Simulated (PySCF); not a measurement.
## Telling isomers of C2H12Si4 apart by NMR

A single conformation, in vacuum, non-relativistic Hamiltonian, rapidly exchanging positions averaged. Structure optimised with GFN2-xTB; GIAO PBE0/pcSseg-1 shieldings; PySCF 2.14.

References, each an isolated molecule treated in the same way: ¹H (σ = 31.72 ppm) and ¹³C (σ = 186.93 ppm) vs TMS. Where no couplings were computed, multiplicities follow the n + 1 count of equivalent neighbours, and m marks all less simple cases (inequivalent or close neighbours, rings, F or P nearby). Shifts are as computed. Against solution values, carbons near 30 ppm lie about +3 ppm off and those near 130 ppm about +5 ppm. Of 1211 compounds with measured shifts, 218 miss one by over three times the rms of a fit or turn the order of signals round; such compounds aren't used in these exercises.

(1) Tabulate the signals of `C[Si]1(C)[SiH2][SiH2][SiH2]1`, `[SiH3]C[SiH]1[SiH2]C[SiH2]1`, `C[C@H]1[SiH2][Si@@H]([SiH3])[SiH2]1` and their relative energies.

(2) What is the quickest way to tell [SiH3]C[SiH]1[SiH2]C[SiH2]1 from C[C@H]1[SiH2][Si@@H]([SiH3])[SiH2]1?

(3) What is the quickest way to tell C[Si]1(C)[SiH2][SiH2][SiH2]1 from [SiH3]C[SiH]1[SiH2]C[SiH2]1?

(4) What is the quickest way to tell C[Si]1(C)[SiH2][SiH2][SiH2]1 from C[C@H]1[SiH2][Si@@H]([SiH3])[SiH2]1?

Answers

(1) 
```json
{"SMILES": "C[Si]1(C)[SiH2][SiH2][SiH2]1", "carbon types": "2×CH3", "δC": "0.8", "δH": "4.03 (m, 4H), 3.97 (m, 2H), 0.44 (s, 6H)", "E rel. (kcal/mol)": "0.0"}
{"SMILES": "[SiH3]C[SiH]1[SiH2]C[SiH2]1", "carbon types": "2×CH2", "δC": "-11.0, -11.2", "δH": "5.09 (m, 1H), 4.72 (m, 2H), 4.64 (m, 2H), 3.91 (t, 3H), 0.65 (m, 1H), 0.62 (m, 1H), 0.11 (m, 2H)", "E rel. (kcal/mol)": "13.2"}
{"SMILES": "C[C@H]1[SiH2][Si@@H]([SiH3])[SiH2]1", "carbon types": "1×CH 1×CH3", "δC": "21.6, 11.0", "δH": "4.84 (m, 2H), 4.27 (m, 2H), 4.25 (m, 1H), 3.69 (d, 3H), 1.54 (m, 1H), 1.42 (m, 3H)", "E rel. (kcal/mol)": "19.0"}
```

Energies are electronic energies at PBE0/pcSseg-1 on these geometries, without zero-point or thermal terms, each for the one conformer computed, which needn't be the lowest.

(2) Both give the same number of carbon signals, but DEPT or the intensities differ. The first has an sp3 CH2 bonded to 2 Si at -11.0 ppm, the second a methyl carbon (CH3) at 21.6 ppm.

(3) Count the carbon signals: 1 against 2. The first has a methyl carbon bonded to Si (CH3) at 0.8 ppm, the second an sp3 CH2 bonded to 2 Si at -11.0 ppm. In the proton spectra the most deshielded non-exchanging signals are 4.03 (m, 4H) and 5.09 (m, 1H).

(4) Count the carbon signals: 1 against 2. The first has a methyl carbon bonded to Si (CH3) at 0.8 ppm, the second an sp3 CH bonded to 2 Si at 11.0 ppm. Their most deshielded carbons lie at 0.8 and 21.6 ppm. In the proton spectra the most deshielded non-exchanging signals are 4.03 (m, 4H) and 4.84 (m, 2H).

Run times: 3 timed runs behind this (PBE0/pcSseg-1 NMR shielding; inputs of 18 atoms) needed 49 s to 1.8 min of wall time each, on one thread of Arm Neoverse N1 or Intel Xeon at 2.5 GHz. The hosts were shared with other jobs.
